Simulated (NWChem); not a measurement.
GaH$_{5}$O$_{2}$; SMILES of its parts O.[OH][GaH2]

```xyz
8

Ga     0.2742     0.5041    -0.0001
H      0.7511     1.0466    -1.4008
H      0.8250     0.8213     1.4424
O     -1.5078    -0.1068     0.0678
H     -2.0280     0.1126    -0.7261
O      0.4763    -1.6513    -0.0775
H     -0.5325    -1.5323    -0.0289
H      0.7347    -2.0104     0.7939
```
Atoms are numbered in this order, from 1.

Results from NWChem. Pople sets run with spherical d functions. Geometry: optimised at PBE-D3(BJ)/def2-SVP. Vertical excitations in the gas phase; the lowest state need not have the same character in each row.

```
level                                    lowest excitation, singlet (eV)  oscillator strength of that lowest state  lowest state with f > 0.02, singlet (eV)  oscillator strength of that bright state  orbital gap (eV)
---------------------------------------  -------------------------------  ----------------------------------------  ----------------------------------------  ----------------------------------------  ----------------
PBE/6-31G*, TDA                                                     5.74                                     0.003                                      6.56                                     0.032              5.56
B3LYP/6-31G*, TDA                                                   6.32                                     0.003                                      7.17                                     0.023              7.36
PBE0/6-31G*, TDA                                                    6.52                                     0.003                                      7.56                                     0.045              7.89
LDA (Slater exchange, VWN5)/6-31G*, TDA                             5.69                                     0.003                                      6.57                                     0.026              5.49
```
